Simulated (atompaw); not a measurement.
Logarithmic derivatives: strontium (Sr), PAW (atompaw)

strontium, PAW, made with atompaw 4.2.0.5 (LDA (PW92), scalar-relativistic). Core [Ar] 3d10, reference 4s2 4p6 4d0 5s0 5p0 (charge +2). Waves: 4s (bound); 5s (bound, empty); 4p (bound); 5p (bound, empty); 4d (bound, empty); 4d channel at -0.6 Ry. Local part: troulliermartins scheme with l = 3 at -0.5 Ry, radius 1.95 bohr. Core correction: smooth core density matched at 2.55 bohr. Augmentation charge: besselshape compensation charge, radius 2.30 bohr; PAW radius 2.75 bohr; waves and projectors: bloechl.

The phase is arctan(r·u′/u) with u = r·R(r), unwrapped; energies in Ry, scanned from -6 to 5 Ry. A pole is an energy at which the radial function vanishes at the test radius. The pseudo phase is shifted by a multiple of π to meet the all-electron one at the reference energy, and phase errors are pseudo minus all-electron; the curves can meet again beyond the range given. Levels narrower than the energy grid can be missing from the lists of poles.

```
channel  radius (bohr)  reference energy (Ry)  poles, all-electron      poles, pseudo  unbroken range about the reference energy with phases within 0.05 rad  phase error 1 Ry above the reference energy (rad)
      s           2.75                  -1.00          -3.93, 2.24  -3.93, 0.90, 3.82                                                             below -0.2                                             -0.057
      p           2.75                  -0.71          -2.47, 3.40        -2.47, 2.88                                                              below 3.2                                             -0.021
      d           2.75                  -0.98                -0.17        -0.18, 0.43                                                              below 0.2                                             -0.007
```

Phases in the d channel:

| E (Ry) | all-electron | pseudo |
| --- | --- | --- |
| -6.00 | 1.406 | 1.404 |
| -5.52 | 1.397 | 1.395 |
| -5.04 | 1.386 | 1.384 |
| -4.56 | 1.373 | 1.371 |
| -4.08 | 1.357 | 1.355 |
| -3.60 | 1.335 | 1.333 |
| -3.12 | 1.306 | 1.303 |
| -2.64 | 1.261 | 1.258 |
| -2.16 | 1.180 | 1.178 |
| -1.68 | 0.985 | 0.984 |
| -1.20 | 0.061 | 0.060 |
| -0.72 | -1.271 | -1.271 |
| -0.24 | -1.550 | -1.551 |
| 0.24 | -1.672 | -1.722 |
| 0.72 | -1.771 | -4.845 |
| 1.20 | -1.898 | -4.932 |
| 1.68 | -2.149 | -5.028 |
| 2.16 | -2.925 | -5.172 |
| 2.64 | -4.016 | -5.446 |
| 3.12 | -4.380 | -6.051 |
| 3.60 | -4.522 | -6.858 |
| 4.08 | -4.598 | -7.289 |
| 4.56 | -4.648 | -7.484 |

Time and hardware: the atompaw run behind this needed 2.9 s of wall time on one thread (processor not recorded).
